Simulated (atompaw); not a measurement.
**Cutoff test, Tc (Z = 43), PAW (atompaw)**

| Item | Value |
| --- | --- |
| Element | technetium |
| Generator | atompaw 4.2.0.5 |
| Type | PAW |
| Functional | LDA (PW92) |
| Relativity | scalar-relativistic |
| Frozen core | [Kr] |
| Valence charge | 7 |
| Reference configuration | 4d5 5s1 5p1 |
| Partial waves | 5s (bound): rc 3.00 bohr; 5s channel at -0.1 Ry: rc 2.10 bohr; 5p (bound): rc 3.00 bohr; 5p channel at 1.4 Ry: rc 3.00 bohr; 4d (bound): rc 3.00 bohr; 4d channel at 2.75 Ry: rc 1.95 bohr |
| Local potential | troulliermartins scheme with l = 3 at 0 Ry, radius 2.45 bohr |
| Core correction | smooth core density matched at 2.80 bohr |
| Augmentation charge | besselshape compensation charge, radius 2.40 bohr; PAW radius 3.00 bohr; waves and projectors: custom rrkj vanderbiltortho |

The pseudo-atom Hamiltonian at the reference potential is diagonalised in spherical Bessel functions j_l(qr) that vanish at 20 bohr, with q² up to the cutoff. All-electron valence levels (Ry): 5s -0.4549, 5p -0.1648, 4d -0.6008.

Q: How do the lowest levels (Ry) of each channel move with the cutoff, and are there ghosts?

A:

```json
{"cutoff (Ry)": "8", "s #1": "-0.4993", "s #2": "-0.4546", "p #1": "-0.1648", "d #1": "-0.5889", "f #1": "0.0916", "Σ f·Δε (mRy)": "60.3"}
{"cutoff (Ry)": "10", "s #1": "-0.8804", "s #2": "-0.4549", "p #1": "-0.1648", "d #1": "-0.5994", "f #1": "0.0916", "Σ f·Δε (mRy)": "7.2"}
{"cutoff (Ry)": "12", "s #1": "-0.8945", "s #2": "-0.4549", "p #1": "-0.1648", "d #1": "-0.6007", "f #1": "0.0916", "Σ f·Δε (mRy)": "1.0"}
{"cutoff (Ry)": "15", "s #1": "-0.9879", "s #2": "-0.4549", "p #1": "-0.1648", "d #1": "-0.6007", "f #1": "0.0916", "Σ f·Δε (mRy)": "0.9"}
{"cutoff (Ry)": "18", "s #1": "-1.1316", "s #2": "-0.4549", "p #1": "-0.1648", "d #1": "-0.6008", "f #1": "0.0916", "Σ f·Δε (mRy)": "0.2"}
{"cutoff (Ry)": "21", "s #1": "-1.1615", "s #2": "-0.4549", "p #1": "-0.1648", "d #1": "-0.6008", "f #1": "0.0916", "Σ f·Δε (mRy)": "0.1"}
{"cutoff (Ry)": "400", "s #1": "-1.1701", "s #2": "-0.4549", "p #1": "-0.1648", "d #1": "-0.6008", "f #1": "0.0916", "Σ f·Δε (mRy)": "0.0"}
```

Result: ghost state, extra bound levels that the all-electron valence spectrum of the same l lacks: s at -15.9 eV (a true bound ghost makes a file unfit for plane-wave use); 10 mRy is reached at 10 Ry and 1 mRy at 15 Ry.

Run time: the atompaw run behind this took 2.5 s of wall time on one thread (processor not recorded).
